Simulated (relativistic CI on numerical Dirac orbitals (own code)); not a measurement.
# Electric-dipole lines of Cf58+

Calculated at this level of theory: Dirac-Coulomb-Breit CI, orbitals from a KLI potential per configuration, QED by a radiative potential, unscaled Slater integrals (own radial code, finite nucleus).

Configurations in the expansion (outside the closed core [Ar] 3d10): 4s2 4p6 4d4, 4s2 4p6 4d3 4f, 4s2 4p5 4d5, 4s 4p6 4d5, 4s 4p6 4d4 4f, 4s2 4p6 4d3 5s, 4s2 4p6 4d3 5d, 4s2 4p6 4d3 5g, 4p6 4d6, 4p5 4d7, 4s2 4p6 4d2 5s2, 4s2 4p6 4d 4f 5s2, 4s 4p6 4d2 4f 5s2, 4s2 4p6 4d 5s2 5d. Double excitations out of closed p, d and f shells are left out; levels of such configurations are missing from the list, as are those of other unlisted configurations, and high levels can miss mixing partners.

| λ vac (Å) | Lower | Upper | A (s⁻¹) | gf | Branching (%) |
| --- | --- | --- | --- | --- | --- |
| 29.052 | 4s2 4p6 4d4 3F_4 [3] | 4s2 4p5 4d5 3H°_4 [165] | 2.56e+12 | 2.92e+00 | 43.1 |
| 29.102 | 4s2 4p6 4d4 3F_3 [5] | 4s2 4p6 4d3 4f 3F°_4 [171] | 1.17e+12 | 1.34e+00 | 52.2 |
| 29.114 | 4s2 4p6 4d4 5D_2 [4] | 4s2 4p6 4d3 4f 3F°_3 [168] | 2.40e+12 | 2.13e+00 | 34.5 |
| 29.116 | 4s2 4p6 4d4 5D_1 [2] | 4s2 4p5 4d5 5P°_1 [142] | 2.30e+12 | 8.78e-01 | 89.7 |
| 29.121 | 4s2 4p6 4d4 5D_1 [2] | 4s2 4p6 4d3 4f 3D°_2 [141] | 3.26e+12 | 2.07e+00 | 49.3 |
| 29.154 | 4s2 4p6 4d4 5D_2 [4] | 4s2 4p6 4d3 4f 3D°_2 [167] | 2.25e+12 | 1.43e+00 | 58.3 |
| 29.165 | 4s2 4p6 4d4 3P_0 [1] | 4s2 4p6 4d3 4f 3D°_1 [62] | 6.22e+12 | 2.38e+00 | 99.7 |
| 29.175 | 4s2 4p6 4d4 5D_1 [2] | 4s2 4p6 4d3 4f 5D°_0 [140] | 7.52e+12 | 9.60e-01 | 100.0 |
| 29.234 | 4s2 4p6 4d4 3F_3 [5] | 4s2 4p6 4d3 4f 3F°_3 [168] | 4.18e+12 | 3.75e+00 | 60.2 |
| 29.266 | 4s2 4p6 4d4 5D_1 [2] | 4s2 4p6 4d3 4f 5P°_1 [136] | 5.67e+12 | 2.18e+00 | 94.1 |
| 29.271 | 4s2 4p6 4d4 3F_4 [3] | 4s2 4p5 4d5 5F°_4 [156] | 1.09e+12 | 1.26e+00 | 58.6 |
| 29.301 | 4s2 4p6 4d4 5D_2 [4] | 4s2 4p6 4d3 4f 3F°_2 [163] | 2.03e+12 | 1.30e+00 | 54.3 |
| 29.313 | 4s2 4p6 4d4 3F_4 [3] | 4s2 4p6 4d3 4f 3H°_5 [154] | 9.21e+11 | 1.30e+00 | 60.1 |
| 29.325 | 4s2 4p6 4d4 3F_3 [5] | 4s2 4p5 4d5 3H°_4 [165] | 3.20e+12 | 3.72e+00 | 53.9 |
| 29.340 | 4s2 4p6 4d4 5D_2 [4] | 4s2 4p6 4d3 4f 3P°_1 [162] | 5.38e+12 | 2.08e+00 | 97.4 |
| 29.366 | 4s2 4p6 4d4 3F_4 [3] | 4s2 4p5 4d5 1H°_5 [153] | 8.34e+11 | 1.19e+00 | 70.6 |
| 29.497 | 4s2 4p6 4d4 3F_4 [3] | 4s2 4p5 4d5 5F°_5 [147] | 3.96e+12 | 5.69e+00 | 97.7 |
| 29.516 | 4s2 4p6 4d4 3F_4 [3] | 4s2 4p5 4d5 3F°_4 [146] | 1.45e+12 | 1.71e+00 | 74.1 |
| 29.631 | 4s2 4p6 4d4 3F_4 [3] | 4s2 4p5 4d5 3G°_5 [144] | 1.25e+12 | 1.81e+00 | 92.3 |
| 29.648 | 4s2 4p6 4d4 3F_4 [3] | 4s2 4p6 4d3 4f 3F°_4 [143] | 2.41e+12 | 2.86e+00 | 54.8 |
| 29.770 | 4s2 4p6 4d4 3F_4 [3] | 4s2 4p6 4d3 4f 1F°_3 [137] | 1.40e+12 | 1.30e+00 | 29.9 |
| 29.929 | 4s2 4p6 4d4 5D_2 [4] | 4s2 4p6 4d3 4f 1F°_3 [137] | 2.61e+12 | 2.46e+00 | 56.0 |
| 29.931 | 4s2 4p6 4d4 3F_3 [5] | 4s2 4p6 4d3 4f 3F°_4 [143] | 1.84e+12 | 2.22e+00 | 41.9 |
| 29.945 | 4s2 4p6 4d4 3F_3 [5] | 4s2 4p6 4d3 4f 3D°_2 [141] | 2.55e+12 | 1.71e+00 | 38.6 |
| 31.417 | 4s2 4p6 4d4 5D_1 [2] | 4s2 4p6 4d3 4f 3P°_2 [93] | 1.30e+12 | 9.61e-01 | 60.4 |
| 31.955 | 4s2 4p6 4d4 3F_4 [3] | 4s2 4p6 4d3 4f 3D°_3 [94] | 1.16e+12 | 1.24e+00 | 67.4 |
| 33.663 | 4s2 4p6 4d4 1I_6 [11] | 4s2 4p5 4d5 3G°_5 [199] | 1.57e+12 | 2.93e+00 | 70.6 |
| 33.730 | 4s2 4p6 4d4 3H_5 [10] | 4s2 4p5 4d5 3G°_4 [196] | 1.34e+12 | 2.06e+00 | 61.2 |
| 34.944 | 4s2 4p6 4d4 1I_6 [11] | 4s2 4p5 4d5 1I°_6 [182] | 6.28e+11 | 1.50e+00 | 96.1 |
| 36.103 | 4s2 4p6 4d4 1I_6 [11] | 4s2 4p5 4d5 3I°_7 [157] | 5.77e+11 | 1.69e+00 | 99.1 |

Terms are leading LS components. Brackets give the number of a level in order of energy, since labels repeat. The list gives strong lines, with weight on those to low levels, without lines whose two gauges differ by over a factor of 2.5, among the lowest 200 of 2007 levels, so that lines to higher ones, which can be the strongest, are missing. Levels whose partners in the same complex of configurations lie outside the list can be far off, and so can their lines. Rates are taken at the computed energies, electric ones in the length gauge.

At this charge energies of transitions that change n are usually good to better than 1 %, and those within a shell (Δn = 0) to a few per cent.

LS names give the leading component of a level, which can be under half, so a name can repeat, a term be missing and a line seem to break the LS rules.

Time and hardware: the run behind this took 1.3 s of wall time on one thread of Intel Xeon 6975P-C (Granite Rapids). The host was shared, so the time is rough.
